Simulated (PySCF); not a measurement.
Compound: C6H9P.
Atom-mapped SMILES: `[CH:1]#[C:2][P:3]([CH3:4])[C:5](=[CH2:6])[CH3:7]` (hydrogens: H8 on C1; H9, H10, H11 on C4; H12, H13 on C6; H14, H15, H16 on C7)

Level: PBE0/pcSseg-1 and B3LYP/def2-SVPD in PySCF, non-relativistic, on one gas-phase PBE0-D3(BJ)/def2-SVP geometry that isn't relaxed in the solvent. The solvent is an IEF-PCM continuum (Bondi radii, 1.10 Å for H, scaled by 1.2). The model holds no explicit solvent molecules, cavitation or dispersion.

Gas phase at PBE0/pcSseg-1: HOMO -6.51 eV, LUMO -0.17 eV, dipole 1.28 D.

What does the continuum do to the energy, the frontier levels and the dipole at PBE0/pcSseg-1 in tetrahydrofuran and dimethylsulfoxide?

| solvent | ε | E(solvent) − E(gas) (kcal/mol) | polarisation term (kcal/mol) | distortion of the solute (kcal/mol) | HOMO (eV) | LUMO (eV) | dipole (D) |
| --- | --- | --- | --- | --- | --- | --- | --- |
| tetrahydrofuran | 7.426 | -3.88 | -4.33 | 0.45 | -6.61 | -0.21 | 1.67 |
| dimethylsulfoxide | 46.83 | -4.78 | -5.49 | 0.71 | -6.65 | -0.23 | 1.77 |

Polarisation term: ½ Σ q·V over the induced surface charges. Distortion: the rise of the solute's own energy as its density leaves the gas-phase optimum. From tetrahydrofuran to dimethylsulfoxide the lowering changes by a factor 1.23, Onsager's factor (ε − 1)/(2ε + 1) by 1.19 and ε itself by 6.3.

Which radius a makes the point-dipole formula ΔE = −[(ε − 1)/(2ε + 1)]·μ²/a³ give the value in dimethylsulfoxide, with the gas-phase dipole?

μ = 0.504 au and |ΔE| = 0.00762 Eh give a = 1.34 Å; the farthest nucleus lies 4.24 Å from the centroid of the nuclei, so such a sphere wouldn't even hold the nuclei. The formula assumes a rigid point dipole at the centre of a sphere.

Which Hirshfeld charges (PBE0/pcSseg-1) respond most in dimethylsulfoxide (means over atoms taken as equivalent)?

| atoms | environment | gas (e) | solvent (e) | change |
| --- | --- | --- | --- | --- |
| P3 | phosphine phosphorus | +0.180 | +0.158 | -0.022 |
| C2 | alkyne carbon | -0.106 | -0.121 | -0.015 |
| H8 | alkyne hydrogen | +0.098 | +0.112 | +0.014 |
| C6 | terminal =CH2 carbon | -0.109 | -0.118 | -0.009 |
| H12 | vinylic hydrogen | +0.044 | +0.050 | +0.006 |
| H9/H10/H11 | methyl hydrogen | +0.045 | +0.050 | +0.005 |
| H14/H15/H16 | methyl hydrogen | +0.045 | +0.050 | +0.005 |
| C1 | terminal alkyne carbon | -0.095 | -0.098 | -0.003 |
| C4 | sp3 carbon bound to phosphorus | -0.158 | -0.155 | +0.003 |
| H13 | vinylic hydrogen | +0.034 | +0.031 | -0.003 |
| C5 | fully substituted alkene carbon | -0.041 | -0.043 | -0.002 |
| C7 | allylic carbon | -0.117 | -0.117 | 0.000 |

Which Mayer bond orders change most in dimethylsulfoxide?

```
  bond  length (Å)    gas  solvent  change
 C1–C2       1.217  2.603    2.569  -0.034
 P3–C4       1.855  1.019    1.030  +0.011
 C2–P3       1.770  0.921    0.912  -0.009
 C1–H8       1.075  1.100    1.109  +0.009
 C5–C6       1.337  1.959    1.953  -0.006
C4–H10       1.100  0.948    0.942  -0.006
 C4–H9       1.100  0.954    0.949  -0.005
C7–H15       1.103  0.947    0.942  -0.005
```

Gas phase at B3LYP/def2-SVPD: HOMO -6.31 eV, LUMO -0.44 eV, dipole 1.22 D.

What does the continuum do to the energy, the frontier levels and the dipole at B3LYP/def2-SVPD in dimethylsulfoxide?

```csv
solvent,ε,E(solvent) − E(gas) (kcal/mol),polarisation term (kcal/mol),distortion of the solute (kcal/mol),HOMO (eV),LUMO (eV),dipole (D)
dimethylsulfoxide,46.83,-4.19,-4.92,0.73,-6.41,-0.46,1.80
```

How does the static polarisability (B3LYP/def2-SVPD, frozen core, with the continuum's full static response) change?

```
           medium  isotropic (au)  principal values (au)  ⟨r²⟩ of the electrons (bohr²)
              gas           100.0     73.8, 103.7, 122.4                         1011.6
dimethylsulfoxide           142.1    108.9, 145.3, 172.1                         1010.0
```

The isotropic value in dimethylsulfoxide is 1.42 times the gas-phase one; no cavity-field correction is applied. ⟨r²⟩ is taken about the centre of nuclear charge.

The values belong to the conformer `[CH:1]#[C:2][P:3]([CH3:4])[C:5](=[CH2:6])[CH3:7]`: C2–P3–C5–C6 -12°.

Wall-clock times with 16 atoms in the input: PBE0/pcSseg-1 NMR shielding (3 runs), 18 to 19 s each; TDDFT B3LYP/def2-SVPD (2 runs), 29 s to 1.9 min each. They ran on one thread of Arm Neoverse V2. Each time covers all that its run computed. The hosts were shared with other jobs, which can slow a run.
